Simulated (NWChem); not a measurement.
|  | SMILES | formula | geometry optimised at |
|---|---|---|---|
| A | [F][Sn]([F])([Cl])[F] | SnClF3 | PBE-D3(BJ)/def2-SVP |
| B | [AsH2][InH2] | InAsH4 | PBE0/def2-SVP |
| C | [CH3][Sn]([OH])([F])[F] | CH4F2OSn | PBE0/def2-SVP |
| D | [OH][SnH]([Cl])[Cl] | SnH2OCl2 | PBE0/def2-SVP |

**Question.** Rank by dipole moment, lowest first, as NWChem gives it at PBE0/STO-3G, non-relativistic. Flexible species stand in one conformer each, which need not be the lowest.

**Answer.** C (0.49 D), B (1.15 D), A (2.02 D), D (2.54 D)
